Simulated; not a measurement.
`B[CH2][AlH2]` + `[SiH3][SiH2][SiH3]` → `[AlH2][SiH2][SiH2][SiH3]` + `BC` at 400 K and 1 bar (formal exchange of groups at the Al–C bond).

Computed with an electronic-structure code on PBE0-D4/def2-TZVP structures; ΔE is electronic, products minus reactants. CBS: MP2 limit from def2 TZ/QZ plus the TZ coupled-cluster correction, frozen cores. This one scheme is used for every species. One conformer a species, not always the lowest. Close contacts that the SMILES don't draw, and that count in the energies: H···Al 2.01 Å in `[AlH2][SiH2][SiH2][SiH3]`.

```tsv
species	CCSD(T)/CBS energy (Eh)	H − E (kJ/mol)	S (J/(mol·K))
`B[CH2][AlH2]`	-308.44554	185.2	337.5
`[SiH3][SiH2][SiH3]`	-872.02658	209.1	385.6
`[AlH2][SiH2][SiH2][SiH3]`	-1114.63456	234.9	441.2
`BC`	-65.83255	164.9	265.6
```

H − E and S are ideal-gas, rigid-rotor, harmonic terms from PBE0-D4/def2-TZVP, for one conformer and one mirror image of each species. 1 Eh = 2625.50 kJ/mol, R = 8.31446 J/(mol·K).

Task: By hand: ΔE, ΔH, ΔS and ΔG.

Result: ΔE = (-1114.63456) + (-65.83255) − (-308.44554) − (-872.02658) = 0.00501 Eh = 13.2 kJ/mol. Δ(H − E) = 234.9 + 164.9 − 185.2 − 209.1 = 5.5, so ΔH = 18.7 kJ/mol. ΔS = 441.2 + 265.6 − 337.5 − 385.6 = -16.3 J/(mol·K). ΔG = 18.7 − 400 × (-16.3)/1000 = 25.2 kJ/mol.

Task: By hand: the equilibrium constant, and the temperature at which ΔG would vanish if ΔH and ΔS stayed fixed.

Result: log₁₀ K = −ΔG/(RT ln 10) = -3.3. ΔH and −TΔS have one sign here, so there is no such temperature.

TΔS isn't small against ΔH here. A doubt of 5 kJ/mol in ΔE shifts log₁₀ K by 0.7 here. Other conformers and mirror images would add mixing entropy, several J/(mol·K) or more a flexible species. Modes under 60 cm⁻¹, often nearly free rotors, make the harmonic entropy too high. These are equilibria of isolated gas molecules and say nothing of rates. Largest T1 diagnostic: 0.014 (customary marks: 0.02 for closed shells, 0.045 for open ones).

Wall-clock times of runs on species here (7 to 13 atoms): PBE0-D4/def2-TZVP relaxation (4 runs), 7.5 to 34 s each; PBE0-D4/def2-TZVP vibrational analysis (4 runs), 38 s to 4 min each. They ran on 2 to 4 threads of various Arm Neoverse and Intel Xeon processors (where recorded). Some hosts were shared, and the program was a development build.
